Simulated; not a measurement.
Reactions of H5NOSn (`[NH2][SnH2][OH]`).

Program: an electronic-structure code. Geometries: PBE0-D4/def2-TZVP. ΔE: electronic, gas phase. CCSD(T)/CBS adds triple-zeta CCSD(T) − MP2 to the extrapolated MP2 energy (def2 sets, frozen cores). This one scheme is used for every species. DFT in def2-TZVPP. def2 core potentials past Kr. For Br, Ge, Sn outer-core shells are correlated without core-valence functions, which leaves a few kJ/mol of doubt a bond. Scalar relativity is left out up to krypton. Each species was taken in one conformer, which may not be the lowest.

```json
{"reaction": "`[NH2][SnH2][OH]` + `N[SiH](O)Cl` → `[OH][SnH2][OH]` + `N[SiH](N)Cl`", "B2PLYP (eV)": "0.07", "CCSD/CBS(def2) (eV)": "0.09", "r2SCAN-D4 (eV)": "0.06", "CCSD(T)/CBS(def2) (eV)": "0.09"}
{"reaction": "`[NH2][SnH2][OH]` + BH₃ → `[BH2][SnH2][NH2]` + H₂O", "B2PLYP (eV)": "0.37", "CCSD/CBS(def2) (eV)": "0.30", "r2SCAN-D4 (eV)": "0.32", "CCSD(T)/CBS(def2) (eV)": "0.30"}
{"reaction": "`[NH2][SnH2][OH]` + CH₃OH → `C[O][SnH2][NH2]` + H₂O", "B2PLYP (eV)": "-0.02", "CCSD/CBS(def2) (eV)": "-0.06", "r2SCAN-D4 (eV)": "-0.03", "CCSD(T)/CBS(def2) (eV)": "-0.08"}
{"reaction": "`[NH2][SnH2][OH]` + CH₃NH₂ → `N[CH2][SnH2][NH2]` + H₂O", "B2PLYP (eV)": "0.57", "CCSD/CBS(def2) (eV)": "0.49", "r2SCAN-D4 (eV)": "0.55", "CCSD(T)/CBS(def2) (eV)": "0.47"}
{"reaction": "`[NH2][SnH2][OH]` + HBr → `[OH][SnH2][Br]` + NH₃", "B2PLYP (eV)": "-1.21", "CCSD/CBS(def2) (eV)": "-1.23", "r2SCAN-D4 (eV)": "-1.25", "CCSD(T)/CBS(def2) (eV)": "-1.21"}
{"reaction": "`[NH2][SnH2][OH]` + `[CH3][AlH][CH2][GeH3]` → `[CH3][AlH][SnH2][OH]` + `N[CH2][GeH3]`", "B2PLYP (eV)": "0.56", "CCSD/CBS(def2) (eV)": "0.58", "r2SCAN-D4 (eV)": "0.57", "CCSD(T)/CBS(def2) (eV)": "0.61"}
{"reaction": "`[NH2][SnH2][OH]` + `FB(F)N[SiH3]` → `[OH][SnH2][NH][SiH3]` + `NB(F)F`", "B2PLYP (eV)": "-0.22", "CCSD/CBS(def2) (eV)": "-0.22", "r2SCAN-D4 (eV)": "-0.21", "CCSD(T)/CBS(def2) (eV)": "-0.23"}
{"reaction": "`[NH2][SnH2][OH]` + H₂ → `[OH][SnH3]` + NH₃", "B2PLYP (eV)": "-0.25", "CCSD/CBS(def2) (eV)": "-0.22", "r2SCAN-D4 (eV)": "-0.22", "CCSD(T)/CBS(def2) (eV)": "-0.18"}
```

Largest T1 diagnostic: 0.014, for `[OH][SnH2][OH]`.

Wall-clock times of runs on species here (2 to 13 atoms): PBE0-D4/def2-TZVPP single point (22 runs), 0.05 to 5.5 s each; r2SCAN-D4/def2-TZVPP single point (22 runs), 0.2 to 7.5 s each; PBE0-D4/def2-TZVP relaxation (22 runs), 0.15 s to 2.5 min each; PBE0-D4/def2-TZVP vibrational analysis (19 runs), 0.15 s to 2.8 min each; CCSD(T)/def2-TZVPP single point (22 runs), 0.1 s to 4.6 min each. They ran on 2 to 4 threads of various AMD EPYC, Arm Neoverse and Intel Xeon processors (where recorded). Some hosts were shared, so the times are rough. The program was a development build.
